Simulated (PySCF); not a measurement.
Energy landscape of CF3 (anion, charge -1), singlet: umbrella (inversion) coordinate, bond length relaxed. Scanned: angle between the C-F bonds and the threefold axis (90 = planar). Other coordinates (C-F bond length) were minimised at PBE0/def2-TZVP.

MP2 on RHF/aug-cc-pVDZ, 4 core orbitals frozen (PySCF); CCSD(T) on RHF/aug-cc-pVDZ, 4 core orbitals frozen (PySCF).

Energies relative to the lowest point of each profile, in kJ/mol:

| a / ° | MP2 |
|---|---|
| 99 | 280.4 |
| 102 | 206.6 |
| 105 | 141.5 |
| 108 | 87.0 |
| 111 | 44.4 |
| 114 | 14.9 |
| 117 | 0.0 |
| 120 | 1.2 |
| 123 | 20.3 |
| 126 | 59.1 |
| 129 | 119.3 |
| 132 | 202.4 |

Predict the corresponding CCSD(T) column.

99: 272.7; 102: 203.2; 105: 140.4; 108: 87.0; 111: 44.8; 114: 15.2; 117: 0.0; 120: 0.6; 123: 18.8; 126: 56.6; 129: 115.6; 132: 197.3 (kJ/mol).

The scan ran from 90.0 to 132.0; beyond the range shown the relaxed coordinates jump or full CI changes its symmetry label.
